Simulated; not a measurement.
Geometry (Å), basis def2-TZVP:
```xyz
17

C     -0.26627    -1.20295    -0.87796
C     -0.24227    -0.17748     0.18375
C     -1.08172     1.04809    -0.28351
C     -0.85394    -0.72209     1.48214
O      1.06283     0.26988     0.56075
C      1.99633     0.52385    -0.45499
H     -1.07401    -1.90628    -0.90590
H      0.40670    -1.16860    -1.71070
H     -0.68006     1.45821    -1.20661
H     -2.11103     0.74850    -0.45562
H     -1.04994     1.81269     0.48856
H     -1.88912    -1.00845     1.32353
H     -0.80267     0.04210     2.25211
H     -0.28807    -1.58709     1.81632
H      2.38932    -0.40249    -0.89042
H      1.58538     1.14888    -1.25472
H      2.81490     1.05948     0.02538
```

Output of a run of the program:

```
Functional definition: B3LYP
integrals: 0.20 GiB planned
1535 factors; their error is unknown
0.36 GiB of the device are held for the grids
1.51 GiB of device memory are held for the factors and their scratch space
mean field: 1.83 GiB planned
mean field evaluation 1: about -7398.8075 eV, gradient 5.5e1 eV
mean field evaluation 2: about -7390.7826 eV, gradient 6.7e1 eV
mean field evaluation 4: about -7412.6162 eV, gradient 4.4e0 eV
mean field evaluation 8: about -7412.6816 eV, gradient 5.8e-2 eV
mean field evaluation 16: about -7412.6461 eV, gradient 7.1e-4 eV
mean field -7412.64609870 eV, -272.4097196554 hartree, gradient 8.4e-5 eV, S^2 0.753815; 0 other end points of the search recorded, 0 dependent functions left out
the calculation of the forces begins
reference -7412.64640972 eV, -272.4097310850 hartree; 25, 24 occupied and 227, 228 virtual orbitals, 1535 factors
relax step   1: F+E_penalty+E_count = -7413.25637789 eV  Δ(F+E_penalty+E_count) = +0.000e0 eV  max|allowed force component| = 6.350e-1 eV/Å  Δτ_max = 0.0000 Å  (32 SCF iters, accepted)
these checks for a lower state are left out or cut short: starts, cluster_reference, orbital_swaps, neighbouring_geometries, increment
integrals: 0.20 GiB planned
1535 factors; their error is unknown
0.36 GiB of the device are held for the grids
1.51 GiB of device memory are held for the factors and their scratch space
mean field: 1.83 GiB planned
mean field -7412.66632554 eV, -272.4104629778 hartree, gradient 2.4e-5 eV, S^2 0.753829; 0 other end points of the search recorded, 0 dependent functions left out
the calculation of the forces begins
reference -7412.66663660 eV, -272.4104744093 hartree; 25, 24 occupied and 227, 228 virtual orbitals, 1535 factors
relax step   2: F+E_penalty+E_count = -7413.27564351 eV  Δ(F+E_penalty+E_count) = -1.927e-2 eV  max|allowed force component| = 2.815e-1 eV/Å  Δτ_max = 0.0544 Å  (35 SCF iters, accepted)
these checks for a lower state are left out or cut short: starts, cluster_reference, orbital_swaps, neighbouring_geometries, increment
integrals: 0.20 GiB planned
1535 factors; their error is unknown
0.36 GiB of the device are held for the grids
1.51 GiB of device memory are held for the factors and their scratch space
mean field: 1.83 GiB planned
mean field evaluation 32: about -7412.6736 eV, gradient 2.6e-5 eV
mean field -7412.67357890 eV, -272.4107295340 hartree, gradient 2.6e-5 eV, S^2 0.753848; 0 other end points of the search recorded, 0 dependent functions left out
the calculation of the forces begins
reference -7412.67389073 eV, -272.4107409934 hartree; 25, 24 occupied and 227, 228 virtual orbitals, 1535 factors
relax step   3: F+E_penalty+E_count = -7413.28204041 eV  Δ(F+E_penalty+E_count) = -6.397e-3 eV  max|allowed force component| = 7.442e-2 eV/Å  Δτ_max = 0.0590 Å  (34 SCF iters, accepted)
these checks for a lower state are left out or cut short: starts, cluster_reference, orbital_swaps, neighbouring_geometries, increment
integrals: 0.20 GiB planned
1535 factors; their error is unknown
0.36 GiB of the device are held for the grids
1.51 GiB of device memory are held for the factors and their scratch space
mean field: 1.83 GiB planned
mean field -7412.67347299 eV, -272.4107256419 hartree, gradient 1.2e-5 eV, S^2 0.753844; 0 other end points of the search recorded, 0 dependent functions left out
the calculation of the forces begins
reference -7412.67378502 eV, -272.4107371086 hartree; 25, 24 occupied and 227, 228 virtual orbitals, 1535 factors
relax step   4: F+E_penalty+E_count = -7413.28304715 eV  Δ(F+E_penalty+E_count) = -1.007e-3 eV  max|allowed force component| = 1.482e-1 eV/Å  Δτ_max = 0.0920 Å  (35 SCF iters, accepted)
these checks for a lower state are left out or cut short: starts, cluster_reference, orbital_swaps, neighbouring_geometries, increment
integrals: 0.20 GiB planned
1535 factors; their error is unknown
[...]
the calculation of the forces begins
reference -7412.74448451 eV, -272.4133352669 hartree; 25, 24 occupied and 227, 228 virtual orbitals, 1535 factors
relax step  23: F+E_penalty+E_count = -7413.35349672 eV  Δ(F+E_penalty+E_count) = -9.449e-4 eV  max|allowed force component| = 1.195e-1 eV/Å  Δτ_max = 0.0471 Å  (33 SCF iters, accepted)
these checks for a lower state are left out or cut short: starts, cluster_reference, orbital_swaps, neighbouring_geometries, increment
integrals: 0.20 GiB planned
1535 factors; their error is unknown
0.35 GiB of the device are held for the grids
1.51 GiB of device memory are held for the factors and their scratch space
mean field: 1.83 GiB planned
mean field -7412.74536362 eV, -272.4133675737 hartree, gradient 1.3e-5 eV, S^2 0.753902; 0 other end points of the search recorded, 0 dependent functions left out
the calculation of the forces begins
reference -7412.74567546 eV, -272.4133790336 hartree; 25, 24 occupied and 227, 228 virtual orbitals, 1535 factors
relax step  24: F+E_penalty+E_count = -7413.35500202 eV  Δ(F+E_penalty+E_count) = -1.505e-3 eV  max|allowed force component| = 2.445e-2 eV/Å  Δτ_max = 0.0724 Å  (34 SCF iters, accepted)
these checks for a lower state are left out or cut short: starts, cluster_reference, orbital_swaps, neighbouring_geometries, increment
integrals: 0.20 GiB planned
1535 factors; their error is unknown
0.35 GiB of the device are held for the grids
1.51 GiB of device memory are held for the factors and their scratch space
mean field: 1.83 GiB planned
mean field evaluation 192: about -7412.7455 eV, gradient 6.8e-3 eV
mean field -7412.74550764 eV, -272.4133728665 hartree, gradient 1.3e-5 eV, S^2 0.753908; 0 other end points of the search recorded, 0 dependent functions left out
the calculation of the forces begins
reference -7412.74581976 eV, -272.4133843368 hartree; 25, 24 occupied and 227, 228 virtual orbitals, 1535 factors
relax step  25: F+E_penalty+E_count = -7413.35524474 eV  Δ(F+E_penalty+E_count) = -2.427e-4 eV  max|allowed force component| = 1.009e-1 eV/Å  Δτ_max = 0.0874 Å  (34 SCF iters, accepted)
these checks for a lower state are left out or cut short: starts, cluster_reference, orbital_swaps, neighbouring_geometries, increment
integrals: 0.20 GiB planned
1535 factors; their error is unknown
0.35 GiB of the device are held for the grids
1.51 GiB of device memory are held for the factors and their scratch space
mean field: 1.83 GiB planned
mean field -7412.74585967 eV, -272.4133858032 hartree, gradient 1.5e-5 eV, S^2 0.753886; 0 other end points of the search recorded, 0 dependent functions left out
the calculation of the forces begins
reference -7412.74617171 eV, -272.4133972704 hartree; 25, 24 occupied and 227, 228 virtual orbitals, 1535 factors
relax step  26: F+E_penalty+E_count = -7413.35557308 eV  Δ(F+E_penalty+E_count) = -3.283e-4 eV  max|allowed force component| = 2.958e-2 eV/Å  Δτ_max = 0.0141 Å  (35 SCF iters, accepted)
these checks for a lower state are left out or cut short: starts, cluster_reference, orbital_swaps, neighbouring_geometries, increment
integrals: 0.20 GiB planned
1535 factors; their error is unknown
0.35 GiB of the device are held for the grids
1.51 GiB of device memory are held for the factors and their scratch space
mean field: 1.82 GiB planned
mean field -7412.74589698 eV, -272.4133871743 hartree, gradient 1.5e-5 eV, S^2 0.753881; 0 other end points of the search recorded, 0 dependent functions left out
the calculation of the forces begins
reference -7412.74620906 eV, -272.4133986430 hartree; 25, 24 occupied and 227, 228 virtual orbitals, 1535 factors
relax step  27: F+E_penalty+E_count = -7413.35566970 eV  Δ(F+E_penalty+E_count) = -9.662e-5 eV  max|allowed force component| = 4.475e-3 eV/Å  Δτ_max = 0.0123 Å  (35 SCF iters, accepted)
these checks for a lower state are left out or cut short: starts, cluster_reference, orbital_swaps, neighbouring_geometries, increment
integrals: 0.20 GiB planned
1535 factors; their error is unknown
0.35 GiB of the device are held for the grids
1.51 GiB of device memory are held for the factors and their scratch space
mean field: 1.82 GiB planned
mean field -7412.74579090 eV, -272.4133832759 hartree, gradient 1.5e-5 eV, S^2 0.753880; 0 other end points of the search recorded, 0 dependent functions left out
the calculation of the forces begins
reference -7412.74610305 eV, -272.4133947472 hartree; 25, 24 occupied and 227, 228 virtual orbitals, 1535 factors
relax step  28: F+E_penalty+E_count = -7413.35552078 eV  Δ(F+E_penalty+E_count) = +1.489e-4 eV  max|allowed force component| = 5.031e-2 eV/Å  Δτ_max = 0.0107 Å  (35 SCF iters, rejected (line search))
these checks for a lower state are left out or cut short: starts, cluster_reference, orbital_swaps, neighbouring_geometries, increment
integrals: 0.20 GiB planned
1535 factors; their error is unknown
0.35 GiB of the device are held for the grids
1.51 GiB of device memory are held for the factors and their scratch space
mean field: 1.83 GiB planned
mean field -7412.74591891 eV, -272.4133879803 hartree, gradient 1.5e-5 eV, S^2 0.753880; 0 other end points of the search recorded, 0 dependent functions left out
the calculation of the forces begins
reference -7412.74623102 eV, -272.4133994500 hartree; 25, 24 occupied and 227, 228 virtual orbitals, 1535 factors
relax step  29: F+E_penalty+E_count = -7413.35568451 eV  Δ(F+E_penalty+E_count) = -1.481e-5 eV  max|allowed force component| = 1.522e-3 eV/Å  Δτ_max = 0.0052 Å  (35 SCF iters, accepted)
these checks for a lower state are left out or cut short: starts, cluster_reference, orbital_swaps, neighbouring_geometries, increment
integrals: 0.20 GiB planned
1535 factors; their error is unknown
0.35 GiB of the device are held for the grids
1.51 GiB of device memory are held for the factors and their scratch space
mean field: 1.82 GiB planned
mean field evaluation 224: about -7412.7848 eV, gradient 2.0e-3 eV
mean field -7412.74590979 eV, -272.4133876451 hartree, gradient 1.5e-5 eV, S^2 0.753878; 0 other end points of the search recorded, 0 dependent functions left out
the calculation of the forces begins
reference -7412.74622197 eV, -272.4133991175 hartree; 25, 24 occupied and 227, 228 virtual orbitals, 1535 factors
relax step  30: F+E_penalty+E_count = -7413.35569821 eV  Δ(F+E_penalty+E_count) = -1.370e-5 eV  max|allowed force component| = 3.717e-3 eV/Å  Δτ_max = 0.0139 Å  (34 SCF iters, accepted)
these checks for a lower state are left out or cut short: starts, cluster_reference, orbital_swaps, neighbouring_geometries, increment
integrals: 0.20 GiB planned
1535 factors; their error is unknown
0.35 GiB of the device are held for the grids
1.51 GiB of device memory are held for the factors and their scratch space
mean field: 1.83 GiB planned
mean field -7412.74590017 eV, -272.4133872916 hartree, gradient 1.5e-5 eV, S^2 0.753878; 0 other end points of the search recorded, 0 dependent functions left out
the calculation of the forces begins
reference -7412.74621236 eV, -272.4133987645 hartree; 25, 24 occupied and 227, 228 virtual orbitals, 1535 factors
relax step  31: F+E_penalty+E_count = -7413.35569953 eV  Δ(F+E_penalty+E_count) = -1.314e-6 eV  max|allowed force component| = 1.085e-3 eV/Å  Δτ_max = 0.0024 Å  (35 SCF iters, accepted)
integrals: 0.20 GiB planned
1535 factors; their error is unknown
0.35 GiB of the device are held for the grids
1.51 GiB of device memory are held for the factors and their scratch space
mean field: 1.83 GiB planned
mean field evaluation 256: about -7412.7459 eV, gradient 2.1e-3 eV
mean field -7412.74590017 eV, -272.4133872916 hartree, gradient 1.5e-5 eV, S^2 0.753878; 1 other end points of the search recorded, 0 dependent functions left out
the calculation of the forces begins
reference -7412.74621236 eV, -272.4133987645 hartree; 25, 24 occupied and 227, 228 virtual orbitals, 1535 factors
Total energy: -7413.35601172 eV, -272.4358084775 hartree
Atom 0 at    -0.257939    -1.291067    -0.857240 Å, force     0.001085    -0.000047    -0.000177 eV/Å
Atom 1 at    -0.264509    -0.198476     0.160625 Å, force     0.001022     0.000691     0.001079 eV/Å
Atom 2 at    -0.947132     1.063328    -0.377572 Å, force    -0.000599    -0.000422    -0.000241 eV/Å
Atom 3 at    -0.972298    -0.673518     1.437031 Å, force    -0.000866    -0.000111    -0.000156 eV/Å
Atom 4 at     1.077341     0.083377     0.606063 Å, force    -0.000075    -0.000623    -0.001012 eV/Å
Atom 5 at     1.974452     0.566663    -0.373439 Å, force    -0.000053     0.000168    -0.000159 eV/Å
Atom 6 at     0.397422    -2.140257    -0.716732 Å, force    -0.000686     0.000518    -0.000026 eV/Å
Atom 7 at    -0.988768    -1.323999    -1.653186 Å, force     0.000136     0.000058     0.000389 eV/Å
Atom 8 at    -0.488131     1.407089    -1.304589 Å, force     0.000062    -0.000144    -0.000008 eV/Å
Atom 9 at    -1.999005     0.859833    -0.583266 Å, force    -0.000087     0.000071    -0.000038 eV/Å
Atom 10 at    -0.886965     1.863439     0.361097 Å, force     0.000154    -0.000216     0.000110 eV/Å
Atom 11 at    -2.010521    -0.932334     1.228660 Å, force    -0.000101     0.000022     0.000175 eV/Å
Atom 12 at    -0.946221     0.119902     2.186411 Å, force     0.000023     0.000087    -0.000017 eV/Å
Atom 13 at    -0.464017    -1.548834     1.840470 Å, force     0.000182     0.000071    -0.000243 eV/Å
Atom 14 at     1.992247    -0.072266    -1.263216 Å, force    -0.000145     0.000021     0.000214 eV/Å
Atom 15 at     1.737173     1.590456    -0.682382 Å, force     0.000118    -0.000069     0.000024 eV/Å
Atom 16 at     2.963236     0.562920     0.083382 Å, force    -0.000172    -0.000074     0.000088 eV/Å
Dipole moment:    -0.112756     0.034605    -0.206115 e Å
```

Write an input that produces this run.

This is not unique; one that fits is 
Input:
```yaml
crystal:
  periodic: [false, false, false]
  atoms:
    - {symbol: C, position_ang: [-0.26627051, -1.20295376, -0.87795573]}
    - {symbol: C, position_ang: [-0.24227002, -0.17747728, 0.18374726]}
    - {symbol: C, position_ang: [-1.08171793, 1.04809435, -0.28350631]}
    - {symbol: C, position_ang: [-0.85394225, -0.72208632, 1.48213722]}
    - {symbol: O, position_ang: [1.06282945, 0.26987992, 0.56075071]}
    - {symbol: C, position_ang: [1.99632543, 0.52384903, -0.45499114]}
    - {symbol: H, position_ang: [-1.07401393, -1.90627700, -0.90589964]}
    - {symbol: H, position_ang: [0.40670216, -1.16859583, -1.71070190]}
    - {symbol: H, position_ang: [-0.68005526, 1.45820625, -1.20660700]}
    - {symbol: H, position_ang: [-2.11102609, 0.74850488, -0.45561646]}
    - {symbol: H, position_ang: [-1.04993829, 1.81268731, 0.48856261]}
    - {symbol: H, position_ang: [-1.88912100, -1.00845008, 1.32352905]}
    - {symbol: H, position_ang: [-0.80267340, 0.04210057, 2.25211120]}
    - {symbol: H, position_ang: [-0.28806627, -1.58709089, 1.81631839]}
    - {symbol: H, position_ang: [2.38931733, -0.40249346, -0.89041813]}
    - {symbol: H, position_ang: [1.58538145, 1.14888128, -1.25472258]}
    - {symbol: H, position_ang: [2.81490339, 1.05947629, 0.02537877]}
basis:
  gaussian:
    orbitals: def2-TZVP
hamiltonian:
  xc: b3lyp
  dispersion: d3bj
magnetization: {spin_polarized: true, initial_magnetization: 1}
relax: {f_tol: 0.002, max_steps: 150}
```
